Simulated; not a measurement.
Program: an electronic-structure code.

The input (input.yaml):

```yaml
crystal:
  periodic: [false, false, false]
  atoms:
    - { symbol: As, position_ang: [-0.216121, 0.488389, -0.34654] }
    - { symbol: H, position_ang: [0.350695, 0.631936, 1.061762] }
    - { symbol: H, position_ang: [-1.070554, -0.706978, 0.061151] }
    - { symbol: H, position_ang: [-0.066121, 0.588389, -0.34654] }
basis:
  gaussian: { orbitals: def2-SVP }
hamiltonian:
  xc: pbe0
  dispersion: d4
neb:
  order_check: false
  images: 9
  f_tol: 0.5
  max_iterations: 8
  final_atoms:
    - { symbol: As, position_ang: [0.21611195, -0.48838599, 0.34654057] }
    - { symbol: H, position_ang: [0.20661758, 0.9575264, 0.83073578] }
    - { symbol: H, position_ang: [-1.2146328, -0.38138296, -0.16987794] }
    - { symbol: H, position_ang: [0.79190327, -0.08774645, -1.00739842] }
  initial_path: idpp
```

Command:

```bash
$ dft run input.yaml --threads 1 --pin off --max-ram 2048MiB --backend cpu --events-out ev --progress --plain --runs-dir out
```

Q: What happens when this is run, and what is wrong with the input?

A: The last atom was typed 0.18 Å from the first. The program accepted the input, but its numbers aren't properties of this system. It did not converge within its limit.

```
WARN: NEB end point (image 0): max|allowed force component| = 7.816e3 eV/Å (the criterion of neb.relax_end_points is 1.000e-1). That is over neb.f_tol: it is no minimum, so the barrier can be far off. Relax it first
NEB end point (image 10): max|allowed force component| = 2.273e-4 eV/Å (the criterion of neb.relax_end_points is 1.000e-1)
NEB iter   1: max|band force component| = 8.722e2 eV/Å  barrier→ = 0.0000 eV  barrier← = 882.1919 eV  Δτ_max = 0.1971 Å  (226 SCF iters)
NEB iter   2: max|band force component| = 1.047e2 eV/Å  barrier→ = 0.0000 eV  barrier← = 882.1919 eV  Δτ_max = 0.2000 Å  (239 SCF iters)
NEB iter   3: max|band force component| = 7.634e1 eV/Å  barrier→ = 0.0000 eV  barrier← = 882.1919 eV  Δτ_max = 0.1921 Å  (230 SCF iters)
NEB iter   4: max|band force component| = 6.265e1 eV/Å  barrier→ = 0.0000 eV  barrier← = 882.1919 eV  Δτ_max = 0.1006 Å  (222 SCF iters)
NEB iter   5: max|band force component| = 2.831e1 eV/Å  barrier→ = 0.0000 eV  barrier← = 882.1919 eV  Δτ_max = 0.1948 Å  (230 SCF iters)
NEB iter   6: max|band force component| = 7.935e1 eV/Å  barrier→ = 0.0000 eV  barrier← = 882.1919 eV  Δτ_max = 0.0968 Å  (217 SCF iters)
NEB iter   7: max|band force component| = 3.066e1 eV/Å  barrier→ = 0.0000 eV  barrier← = 882.1919 eV  Δτ_max = 0.2000 Å  (217 SCF iters)
NEB iter   8: max|band force component| = 7.762e0 eV/Å  barrier→ = 0.0000 eV  barrier← = 882.1919 eV  Δτ_max = 0.1990 Å  (217 SCF iters)
Error: NEB band did not converge after 8 iterations: max|band force component| = 7.76e0 eV/Å (threshold 5.0e-1); raise `neb.max_iterations` in a new run, which can start from the last band evaluated (`neb.initial_path`, with `crystal.atoms` and `neb.final_atoms` set to its first and last images), …
```

Run time: the PBE0-D4/def2-SVP path search behind this (4 atoms in its input) lasted 54 s of wall time on one thread of Arm Neoverse V2, with a peak memory of 0.092 GiB. The host was shared, so the time is rough. The program was a development build.
